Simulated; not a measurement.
All-electron atom: Te49+ in [He] 2s1. Method: scalar-relativistic Kohn-Sham, SOGGA, spin-unpolarised, spherical densities, finite nucleus; Fermi nuclear charge, rms radius 4.7423 fm; without spin polarisation the odd electron is poorly described; computed with a radial shooting solver on a logarithmic mesh with Libxc functionals.

Radial electron density D(r) = 4 pi r^2 rho(r):

| r (bohr) | D(r) (e/bohr) |
|---|---|
| 0.00117 | 2.237 |
| 0.001406 | 3.068 |
| 0.001703 | 4.243 |
| 0.002064 | 5.830 |
| 0.002501 | 7.946 |
| 0.003006 | 10.59 |
| 0.003642 | 14.14 |
| 0.004413 | 18.61 |
| 0.005305 | 23.83 |
| 0.006428 | 30.23 |
| 0.007788 | 37.40 |
| 0.009437 | 44.88 |
| 0.01134 | 51.63 |
| 0.01374 | 57.21 |
| 0.01665 | 60.04 |
| 0.02002 | 59.13 |
| 0.02426 | 53.85 |
| 0.02939 | 44.61 |
| 0.03561 | 33.20 |
| 0.0428 | 22.70 |
| 0.05186 | 14.69 |
| 0.06284 | 10.84 |
| 0.07554 | 10.22 |
| 0.09153 | 10.48 |
| 0.1109 | 9.554 |
| 0.1344 | 6.940 |
| 0.1615 | 3.919 |
| 0.1957 | 1.561 |
| 0.2371 | 0.4205 |
| 0.285 | 0.07747 |
| 0.3454 | 0.007715 |

D(r) has 2 maxima, at r = 0.0175, 0.0908 bohr, and minima at 0.0732 bohr, inside which lie 2.13 electrons.

Time and hardware: the run behind this took 0.04 s of wall time on one thread (processor not recorded).
